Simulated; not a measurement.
Born–Oppenheimer molecular dynamics of AlCl2H3O (7 atoms, charge 0, multiplicity 1). It starts from a rough guess of a transition structure, not a stationary point.

Theory: UKS revPBE/STO-3G.

* ensemble: NVE (velocity Verlet)
* time step: 0.5 fs
* steps asked: 150
* starting velocities drawn for: 600 K
* seed: 433534

Frames 1 fs apart, positions in Å, forces in eV/Å.

Velocities at 60.0 fs (Å/ps):

```
Al -4.11 -3.10 2.56
O -6.90 -4.06 -1.76
Cl -1.55 10.45 0.50
Cl 10.11 -3.55 -0.76
H -12.88 -14.83 -75.80
H -33.70 -14.98 26.16
H -34.83 -65.25 18.47
```

```xyz
7
Properties=species:S:1:pos:R:3:forces:R:3 time_fs=60.0 energy_less_start_eV=-0.861 T=1934
Al -0.753 -0.612 0.442 3.09 1.21 2.60
O 0.820 0.904 -0.672 -6.21 1.46 -1.73
Cl -0.205 -2.182 -0.834 0.49 -0.63 -0.04
Cl -2.353 0.264 -0.534 -0.97 0.71 0.08
H 1.580 0.408 -0.299 2.92 -2.11 -1.06
H -0.091 -0.580 2.179 -1.57 0.05 -3.76
H 0.568 0.767 -1.789 2.26 -0.69 3.90
7
Properties=species:S:1:pos:R:3:forces:R:3 time_fs=61.0 energy_less_start_eV=-1.164 T=2400
Al -0.757 -0.615 0.445 3.07 1.19 2.87
O 0.811 0.900 -0.675 -5.97 1.18 -1.61
Cl -0.207 -2.171 -0.833 0.57 -0.77 -0.14
Cl -2.342 0.261 -0.534 -1.14 0.82 -0.01
H 1.582 0.382 -0.380 3.05 -2.25 -0.68
H -0.132 -0.595 2.187 -1.47 0.08 -3.77
H 0.543 0.699 -1.752 1.90 -0.25 3.34
7
Properties=species:S:1:pos:R:3:forces:R:3 time_fs=62.0 energy_less_start_eV=-1.742 T=3280
Al -0.759 -0.618 0.449 2.96 1.16 2.91
O 0.798 0.897 -0.678 -3.23 -0.43 0.07
Cl -0.208 -2.161 -0.833 0.65 -0.89 -0.24
Cl -2.333 0.258 -0.535 -1.29 0.92 -0.09
H 1.612 0.336 -0.467 1.19 -0.87 -0.66
H -0.187 -0.609 2.159 -1.31 0.10 -3.56
H 0.537 0.628 -1.684 1.03 0.01 1.57
7
Properties=species:S:1:pos:R:3:forces:R:3 time_fs=63.0 energy_less_start_eV=-2.088 T=3811
Al -0.760 -0.620 0.454 2.72 1.13 2.57
O 0.784 0.894 -0.681 0.30 -1.90 2.47
Cl -0.209 -2.151 -0.832 0.72 -0.99 -0.32
Cl -2.324 0.255 -0.536 -1.41 1.00 -0.16
H 1.653 0.282 -0.560 -0.94 0.91 -0.17
H -0.255 -0.622 2.097 -1.02 0.13 -3.00
H 0.540 0.557 -1.602 -0.37 -0.28 -1.39
7
Properties=species:S:1:pos:R:3:forces:R:3 time_fs=64.0 energy_less_start_eV=-2.046 T=3754
Al -0.761 -0.621 0.460 2.28 1.12 1.52
O 0.770 0.890 -0.683 2.80 -2.42 4.06
Cl -0.210 -2.142 -0.832 0.80 -1.08 -0.40
Cl -2.315 0.252 -0.537 -1.49 1.08 -0.21
H 1.686 0.236 -0.654 -2.05 2.10 0.70
H -0.332 -0.633 2.007 -0.57 0.15 -1.76
H 0.540 0.483 -1.533 -1.77 -0.94 -3.92
7
Properties=species:S:1:pos:R:3:forces:R:3 time_fs=65.0 energy_less_start_eV=-1.879 T=3494
Al -0.760 -0.623 0.467 1.61 1.15 -0.67
O 0.758 0.884 -0.682 3.52 -3.14 2.97
Cl -0.211 -2.132 -0.832 0.88 -1.17 -0.47
Cl -2.306 0.249 -0.538 -1.56 1.14 -0.26
H 1.700 0.210 -0.742 -2.22 2.61 1.48
H -0.415 -0.643 1.901 0.11 0.14 0.60
H 0.523 0.401 -1.499 -2.33 -0.73 -3.65
7
Properties=species:S:1:pos:R:3:forces:R:3 time_fs=66.0 energy_less_start_eV=-1.545 T=2975
Al -0.760 -0.623 0.473 0.86 1.26 -4.08
O 0.747 0.876 -0.680 2.85 -4.54 0.20
Cl -0.211 -2.123 -0.832 0.95 -1.26 -0.55
Cl -2.298 0.247 -0.539 -1.63 1.19 -0.30
H 1.692 0.208 -0.815 -1.91 2.66 1.95
H -0.496 -0.652 1.801 0.86 0.06 4.17
H 0.484 0.313 -1.500 -1.98 0.64 -1.38
7
Properties=species:S:1:pos:R:3:forces:R:3 time_fs=67.0 energy_less_start_eV=-1.077 T=2268
Al -0.758 -0.624 0.478 0.48 1.43 -7.18
O 0.739 0.866 -0.677 1.53 -5.51 -1.98
Cl -0.212 -2.115 -0.832 1.02 -1.38 -0.64
Cl -2.290 0.246 -0.540 -1.71 1.24 -0.36
H 1.667 0.232 -0.870 -1.29 2.32 2.09
H -0.570 -0.661 1.742 1.24 -0.08 7.43
H 0.427 0.230 -1.513 -1.27 1.97 0.64
7
Properties=species:S:1:pos:R:3:forces:R:3 time_fs=68.0 energy_less_start_eV=-1.052 T=2229
Al -0.757 -0.624 0.480 0.77 1.57 -7.05
O 0.731 0.852 -0.676 -0.31 -5.41 -2.87
Cl -0.212 -2.106 -0.832 1.09 -1.51 -0.75
Cl -2.283 0.244 -0.541 -1.81 1.31 -0.44
H 1.629 0.278 -0.906 -0.20 1.51 1.86
H -0.632 -0.670 1.751 0.98 -0.16 7.50
H 0.358 0.166 -1.521 -0.51 2.70 1.76
7
Properties=species:S:1:pos:R:3:forces:R:3 time_fs=69.0 energy_less_start_eV=-1.468 T=2856
Al -0.755 -0.623 0.480 1.26 1.55 -3.61
O 0.723 0.835 -0.676 -2.86 -4.32 -2.66
Cl -0.211 -2.098 -0.833 1.15 -1.67 -0.87
Cl -2.276 0.243 -0.542 -1.93 1.38 -0.54
H 1.591 0.337 -0.924 1.59 0.21 1.18
H -0.685 -0.681 1.830 0.54 -0.09 4.30
H 0.283 0.128 -1.513 0.24 2.95 2.20
7
Properties=species:S:1:pos:R:3:forces:R:3 time_fs=70.0 energy_less_start_eV=-1.729 T=3259
Al -0.753 -0.622 0.478 1.51 1.42 0.29
O 0.713 0.816 -0.678 -5.49 -2.90 -1.73
Cl -0.211 -2.091 -0.833 1.18 -1.84 -0.97
Cl -2.270 0.242 -0.544 -2.03 1.46 -0.64
H 1.567 0.399 -0.930 3.48 -1.05 0.24
H -0.732 -0.692 1.950 0.36 0.04 0.67
H 0.211 0.117 -1.484 0.99 2.88 2.14
7
Properties=species:S:1:pos:R:3:forces:R:3 time_fs=71.0 energy_less_start_eV=-1.764 T=3320
Al -0.750 -0.620 0.477 1.54 1.24 3.01
O 0.700 0.794 -0.681 -6.13 -2.00 -0.66
Cl -0.210 -2.084 -0.834 1.19 -2.00 -1.02
Cl -2.265 0.242 -0.545 -2.11 1.53 -0.73
H 1.576 0.451 -0.934 3.57 -1.35 -0.29
H -0.776 -0.704 2.077 0.38 0.15 -1.78
H 0.148 0.134 -1.435 1.55 2.42 1.49
```

Of the whole run (75 fs, mean temperature of the second half 2966 K): The conserved energy stayed within 2.7 meV per atom of its start (net change 0.57 meV per atom), so the integration is sound. The system heated up, since it started high on the potential surface and ran downhill. A run of 0.075 ps of so small a system gives no equilibrium averages. The orbitals stay closed-shell, which can raise the energy where a bond breaks towards radicals; this wasn't checked here. Limits of this set-up: minimal basis.

Run time: 5.4 min on 1 thread of Arm Neoverse V1, with other jobs on the host, peak memory 0.1 GiB.
